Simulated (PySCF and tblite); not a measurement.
4 constitutional isomers of C5H9Br:

```json
{"isomer": "A", "SMILES": "[Br:1][CH:2]1[CH2:3][CH2:4][CH2:5][CH2:6]1"}
{"isomer": "B", "SMILES": "[CH3:1][C@H:2]([Br:3])[CH:4]1[CH2:5][CH2:6]1"}
{"isomer": "C", "SMILES": "[Br:1][CH2:2][CH:3]1[CH2:4][CH2:5][CH2:6]1"}
{"isomer": "D", "SMILES": "[CH3:1][C@@H:2]1[CH2:3][CH2:4][C@@H:5]1[Br:6]"}
```

Measured ¹³C shifts of one of them (ppm against TMS, one entry a carbon; solvent not stated per compound (mostly CDCl3 or CCl4); Pretsch, Buehlmann, Badertscher, Structure Determination of Organic Compounds, 4th ed. (2009)): 53.5, 37.9, 37.9, 23.3, 23.3.

Protocol: conformer search, at most 6 conformers an isomer, GFN2-xTB geometries, energies PBE0/pcSseg-1 (IEF-PCM, chloroform) (D3(BJ) added where defined), GIAO shieldings PBE0/pcSseg-1 (IEF-PCM, chloroform), weights at 298.15 K with GFN2-xTB thermal terms. Programs: PySCF with density fitting and tblite.

Computed shifts in falling order:

```
carbon  measured     A     B     C     D
     1      53.5  70.3  74.9  54.9  64.7
     2      37.9  42.3  29.8  38.3  39.2
     3      37.9  42.3  26.3  26.3  35.3
     4      23.3  24.4  11.5  26.3  26.7
     5      23.3  24.4   9.6  16.0  22.3
```

**Question.** Which structure fits the measured spectrum?

**Answer.** After a straight-line fit of each column to the measured values (slope held to 0.85 to 1.15; an offset alone for few or close values), with errors scored by one-sided Student-t tails (width 2.5 ppm, 10 degrees of freedom):

```json
{"isomer": "A", "slope": "1.000", "mean error (ppm)": "4.48", "largest error": "11.2", "P (%)": "12.8"}
{"isomer": "B", "slope": "1.000", "mean error (ppm)": "10.47", "largest error": "26.2", "P (%)": "0.0"}
{"isomer": "C", "slope": "1.000", "mean error (ppm)": "5.32", "largest error": "8.8", "P (%)": "1.5"}
{"isomer": "D", "slope": "1.000", "mean error (ppm)": "3.88", "largest error": "8.7", "P (%)": "85.7"}
```

The score favours D, but the compound measured is A. Its computed assignment: ¹H (against TMS): 4.65 (H2, 1H), 2.15 (H4a/H5a, 2H), 2.08 (H3a/H6a, 2H), 2.07 (H3b/H6b, 2H), 1.85 (H4b/H5b, 2H). ¹³C (against TMS): 70.3 (C2), 42.3 (C3/C6), 24.4 (C4/C5).

Spin–orbit effects of the heavy atoms on shieldings are missing. At a carbon that bears Br the missing effect is some 10 ppm, beside I tens of ppm. Shifts are unscaled: against experiment ¹³C can be off by 15 ppm or more and ¹H by 0.8 ppm. A force-field rotamer fell away at GFN2-xTB, so the set may lack it. GFN2-xTB leaves a saturated small ring flat here that puckers in reality.

The run behind this (15 atoms in its input) took 3.4 min of wall time on one thread of AMD EPYC 9R45, with a peak memory of 1.1 GiB. The host was shared with other jobs.
